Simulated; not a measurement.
`F[SiH](F)Cl` + `BCS` → `BCS[SiH](F)Cl` + H–F at 600 K and 1 bar (ligand exchange at the Si–F bond).

Gas-phase electronic energies from the program, PBE0-D4/def2-TZVP geometries. CCSD(T)/CBS adds triple-zeta CCSD(T) − MP2 to the extrapolated MP2 energy (def2 sets, frozen cores). This one scheme is used for every species. Each species was taken in one conformer, which may not be the lowest. Close contacts that the SMILES don't draw, and that count in the energies: S···B 2.11 Å in `BCS[SiH](F)Cl`.

```json
{"species": "`F[SiH](F)Cl`", "CCSD(T)/CBS energy (Eh)": "-949.23245", "H − E (kJ/mol)": "82.4", "S (J/(mol·K))": "354.3"}
{"species": "`BCS`", "CCSD(T)/CBS energy (Eh)": "-463.59975", "H − E (kJ/mol)": "191.8", "S (J/(mol·K))": "367.6"}
{"species": "`BCS[SiH](F)Cl`", "CCSD(T)/CBS energy (Eh)": "-1312.41493", "H − E (kJ/mol)": "241.3", "S (J/(mol·K))": "479.4"}
{"species": "H–F", "CCSD(T)/CBS energy (Eh)": "-100.39570", "H − E (kJ/mol)": "42.3", "S (J/(mol·K))": "194.0"}
```

H − E and S are ideal-gas, rigid-rotor, harmonic terms from PBE0-D4/def2-TZVP, for one conformer and one mirror image of each species. 1 Eh = 2625.50 kJ/mol, R = 8.31446 J/(mol·K).

Problem. By hand: ΔE, ΔH, ΔS and ΔG.

Solution. ΔE = (-1312.41493) + (-100.39570) − (-949.23245) − (-463.59975) = 0.02157 Eh = 56.6 kJ/mol. Δ(H − E) = 241.3 + 42.3 − 82.4 − 191.8 = 9.4, so ΔH = 66.0 kJ/mol. ΔS = 479.4 + 194.0 − 354.3 − 367.6 = -48.5 J/(mol·K). ΔG = 66.0 − 600 × (-48.5)/1000 = 95.1 kJ/mol.

Problem. By hand: the equilibrium constant, and the temperature at which ΔG would vanish if ΔH and ΔS stayed fixed.

Solution. log₁₀ K = −ΔG/(RT ln 10) = -8.3. ΔH and −TΔS have one sign here, so there is no such temperature.

TΔS isn't small against ΔH here. A doubt of 5 kJ/mol in ΔE shifts log₁₀ K by 0.4 here. Other conformers and mirror images would add mixing entropy, several J/(mol·K) or more a flexible species. These are equilibria of isolated gas molecules and say nothing of rates. Largest T1 diagnostic: 0.012 (customary marks: 0.02 for closed shells, 0.045 for open ones).

Wall times of runs on species here (2 to 11 atoms): PBE0-D4/def2-TZVP relaxation (4 runs), 0.76 to 80 s each; PBE0-D4/def2-TZVP vibrational analysis (4 runs), 1.2 s to 4.2 min each. They ran on 2 to 4 threads of Arm Neoverse V1 (where recorded). Some hosts were shared, and the program was a development build.
